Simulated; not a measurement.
A set of 12 reactions (silylene extrusion), with CCSD(T)/CBS values in kJ/mol:

| reaction | ΔE |
| --- | --- |
| `F[SiH2]C[SiH2]Cl` → `C[SiH2]Cl` + `F[SiH]` | 212.8 |
| `C=CC[SiH2]F` → `C=CC` + `F[SiH]` | 206.4 |
| `O[SiH2][SiH2]O` → `O[SiH2]O` + `[SiH2]` | 193.5 |
| `O[SiH](F)[SiH](Cl)Cl` → `Cl[Si]Cl` + `O[SiH2]F` | 132.4 |
| `S[SiH2]CCl` → `CCl` + `[SiH]S` | 158.5 |
| `[NH2][GeH2][Si](N)(F)F` → `F[Si]F` + `[NH2][GeH2][NH2]` | 206.0 |
| `[SiH3]C#[C][GeH3]` → `C#[C][GeH3]` + `[SiH2]` | 273.0 |
| `N[SiH](N)N` → `NN` + `N[SiH]` | 470.6 |
| `C=C[SiH](F)[SiH2]F` → `C=C[SiH](F)F` + `[SiH2]` | 188.5 |
| `O[Si](O)(F)F` → `F[Si]F` + `OO` | 724.8 |
| `O[SiH](O)S[SiH2]Cl` → `O[Si]O` + `S[SiH2]Cl` | 207.1 |
| `N[Si](F)([SiH3])S` → `N[SiH3]` + `F[Si]S` | 171.6 |

Isolated molecules relaxed with PBE0-D4/def2-TZVP; ΔE leaves out vibrations. CBS: MP2 limit from def2 TZ/QZ plus the TZ coupled-cluster correction, frozen cores. This one scheme is used for every species. Functionals use def2-TZVPP. B3LYP here is the variant with VWN-RPA as its local correlation; programs differ in this. For Ge outer-core shells are correlated without core-valence functions, which leaves a few kJ/mol of doubt a bond. Scalar relativity is left out up to krypton. One conformer a species, not always the lowest.

Give the mean, mean absolute and largest difference (level minus CCSD(T)/CBS, kJ/mol) for: PBE-D4, r2SCAN-D4, ωB97M-V, r2SCAN, PBE0, B3LYP, HF/def2-TZVPP, MP2/def2-TZVPP, SCS-MP2/def2-TZVPP, HF/def2-QZVPP, MP2/def2-QZVPP, SCS-MP2/def2-QZVPP, HF/CBS(def2), CCSD/CBS(def2). (Best estimate.)

The calculation gave: 
```tsv
level	mean	mean absolute	largest
PBE-D4	-6.6	13.9	-61.6
r2SCAN-D4	15.5	15.5	24.2
ωB97M-V	-10.7	10.7	-24.9
r2SCAN	12.9	12.9	22.1
PBE0	-0.2	8.2	-23.4
B3LYP	-24.9	24.9	-43.1
HF/def2-TZVPP	-11.5	17.0	33.3
MP2/def2-TZVPP	10.7	10.7	24.9
SCS-MP2/def2-TZVPP	-1.3	4.1	-7.7
HF/def2-QZVPP	-11.2	17.2	36.1
MP2/def2-QZVPP	15.1	15.1	31.9
SCS-MP2/def2-QZVPP	3.5	5.1	13.7
HF/CBS(def2)	-11.1	17.2	36.5
CCSD/CBS(def2)	-1.6	3.0	7.7
```

The largest T1 diagnostic in the set is 0.016, for `[SiH]S` (customary mark 0.02).

CCSD(T)/CBS is a level of theory with its own doubt, and the functionals carry their triple-zeta basis error, so these figures describe this set and don't rank the functionals.

Wall times of runs on species here (3 to 12 atoms): PBE0-D4/def2-TZVPP single point (32 runs), 0.25 to 15 s each on 2 to 4 threads, plus one NVIDIA H100 GPU for 2 of the runs; B97M-V/def2-TZVPP single point (29 runs), 0.65 to 25 s each on 2 to 4 threads; CCSD(T)/def2-TZVPP single point (32 runs), 0.35 s to 4.3 min each on 2 to 4 threads, plus one NVIDIA H100 GPU for 4 of the runs; PBE0-D4/def2-TZVP vibrational analysis (28 runs), 0.9 s to 3.5 min each on 2 to 4 threads, plus one NVIDIA H100 GPU for 2 of the runs. They ran on various AMD EPYC, Arm Neoverse and Intel Xeon processors (where recorded). Some hosts and some GPUs were shared, so the times are rough. The program was a development build.
